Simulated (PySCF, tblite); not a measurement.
Isomers of C3H12NSi2 (doublet state), one GFN2-xTB conformer each. Single-point energies are computed at B3LYP/pcH-1 (PySCF, gas phase, no added dispersion term), electronic only. GFN2-xTB treats the open shell by occupation alone, and not every SCF solution was tested for stability.

Question: Rank them by B3LYP/pcH-1 energy, lowest first (kcal/mol).
A. `[CH2:1][CH2:2][N:3]([CH3:4])[SiH2:5][SiH3:6]` (doublet state) with H–C1–C2–N3 -93° and 68°, C1–C2–N3–C4 70°, C2–N3–Si5–Si6 78°
B. `[CH3:1][CH2:2][N:3]([CH3:4])[SiH:5][SiH3:6]` (doublet state) with C1–C2–N3–C4 80°, C2–N3–Si5–Si6 107°
C. `[CH3:1][CH2:2][Si@:3]([CH3:4])([NH:5])[SiH3:6]` (doublet state) with C1–C2–Si3–C4 -169°, C2–Si3–N5–H -22°

Answer: C (0.0), B (3.7), A (23.8).

As drawn, the lowest has an N–H bond and an Si–C bond, which the highest lacks. Neighbours under 5.0 kcal/mol apart (CC[Si@](C)([NH])[SiH3] and CCN(C)[SiH][SiH3]) can change places with a better method, another conformer or zero-point energy. GFN2-xTB itself gives, in the same order: 20.8, 0.0, 25.4. GFN2-xTB puts CCN(C)[SiH][SiH3] lowest instead; measured from each level's own lowest isomer, the values differ by up to 20.8 kcal/mol (CC[Si@](C)([NH])[SiH3]: 20.8 against 0.0).

What happens when harmonic zero-point energies from GFN2-xTB frequencies are added?

```
                SMILES  ZPE (kcal/mol)  electronic (kcal/mol)  with ZPE (kcal/mol)
CC[Si@](C)([NH])[SiH3]            87.4                    0.0                  0.0
     CCN(C)[SiH][SiH3]            87.9                    3.7                  4.2
[CH2]CN(C)[SiH2][SiH3]            84.0                   23.8                 20.4
```

The zero-point energies span 3.9 kcal/mol. The order is unchanged.

Wall-clock times with 18 atoms in the input: PySCF (3 runs), 84 s to 3 min each. They ran on one thread of various AMD EPYC, Arm Neoverse and Intel Xeon processors. The hosts were shared with other jobs, which can slow a run.
